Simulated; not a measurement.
Species: Fr34+. Configuration: [Kr] 4d10 4f7. All-electron calculation, non-relativistic Kohn-Sham, exchange-only B88, spin-polarised, spherical densities, point nucleus; open shells are filled with parallel spins first (spin-orbit coupling, left out, can overturn this in heavy ions); relativity is left out, which matters for an element this heavy. Program: a radial shooting solver on a logarithmic mesh with Libxc functionals.

Unscreened Slater integrals over Kohn-Sham orbitals (cm^-1). They are taken over the spin-up orbitals.

F0(4f,4f): 578250
F2(4f,4f): 306670
F4(4f,4f): 200200
F6(4f,4f): 146500
F0(4f,4d): 551440
F2(4f,4d): 275360
F4(4f,4d): 178730
G1(4f,4d): 285900
G3(4f,4d): 195910
G5(4f,4d): 143540
F0(4f,4p): 544130
F2(4f,4p): 272520
G2(4f,4p): 211840
G4(4f,4p): 156010
F0(4f,4s): 542510
G3(4f,4s): 176230
F0(4d,4d): 536560
F2(4d,4d): 275040
F4(4d,4d): 186840
F0(4d,4p): 529830
F2(4d,4p): 272910
G1(4d,4p): 334930
G3(4d,4p): 215440
F0(4d,4s): 528080
G2(4d,4s): 256520
F0(4p,4p): 524890
F2(4p,4p): 275530
F0(4p,4s): 523240
G1(4p,4s): 354350
F0(4s,4s): 521910

Derived for the open shells (J is the average intra-shell exchange parameter used in DFT+U). 4f: F4/F2 = 0.653, F6/F2 = 0.478, J = (286 F2 + 195 F4 + 250 F6)/6435 = 25390 cm^-1.

Time and hardware: the run behind this took 0.28 s of wall time on one thread (processor not recorded).
